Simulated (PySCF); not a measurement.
Cartesian coordinates in Å; atom numbers follow the order of the lines, from 1:
```xyz
18

Ru    0.075    0.074   -0.480
C    -1.180   -0.140    1.363
C    -0.536    1.116    1.394
C     0.884    0.896    1.360
C     1.096   -0.525    1.410
C    -0.163   -1.163    1.373
H    -2.257   -0.309    1.355
H    -1.028    2.090    1.405
H     1.654    1.664    1.415
H     2.067   -1.022    1.435
H    -0.338   -2.238    1.374
C     1.632   -0.270   -1.497
O     2.613   -0.454   -2.043
C    -0.265    1.621   -1.513
O    -0.446    2.596   -2.070
O    -1.194   -1.207   -1.709
H    -0.790   -1.907   -2.238
H    -1.881   -0.806   -2.257
```

Total charge +1.

Geometry: PBE0-D3(BJ)/def2-SVP; GIAO shifts from PySCF, gas phase, scalar relativity only through the core potential, averaged over equivalent atoms.

At wB97X-D/pcSseg-1 (def2-TZVP on Ru) (245 basis functions, 96 s wall time on 1 thread of an Arm Neoverse V2, shared host):
```
           atoms  δ (ppm)
         C12/C14    220.3
  C2/C3/C4/C5/C6     93.1
H7/H8/H9/H10/H11     5.40
         H17/H18     0.44
         O13/O15    450.7
             O16   -107.9
```

Chemical shifts δ = σref − σ; $^{13}$C (σref 184.54) and $^{1}$H (σref 31.38) vs TMS; H2O for $^{17}$O (σref 333.19), all at this level.

Problem. What do these become at PBE0/pcSseg-1 (def2-TZVP on Ru)?

Solution. 
| atoms | δ at PBE0/pcSseg-1 (def2-TZVP on Ru) | change |
| --- | --- | --- |
| C12/C14 | 217.1 | -3.2 |
| C2/C3/C4/C5/C6 | 93.6 | +0.5 |
| H7/H8/H9/H10/H11 | 5.45 | +0.05 |
| H17/H18 | 0.47 | +0.03 |
| O13/O15 | 447.6 | -3.1 |
| O16 | -104.0 | +3.9 |

δ = σ(ref) − σ, references computed at the same level: TMS for $^{13}$C (σ = 184.41 ppm), $^{1}$H (σ = 31.27 ppm); $^{17}$O (σ = 334.56 ppm) against H2O.

The largest change is at O16 (oxygen bonded to Ru, 2 H). Cost: 245 basis functions, 87 s wall time on 1 thread of an Arm Neoverse V2, shared host.

Ru is described by an effective core potential, so it has no shielding of its own here; spin–orbit effects on the atoms bonded to it, which can be large, are absent, and the values of these neighbours are rough. The averaged C atoms aren't alike in the static structure (σ from 82 to 121 ppm); the average presumes fast exchange among these sites. Unscaled 17O shifts of doubly bonded oxygen tend to come out too high, by tens of ppm or more. Experimental scales use liquid or dissolved standards, which lie at an offset from isolated H2O (liquid H2O: subtract about 36 ppm).
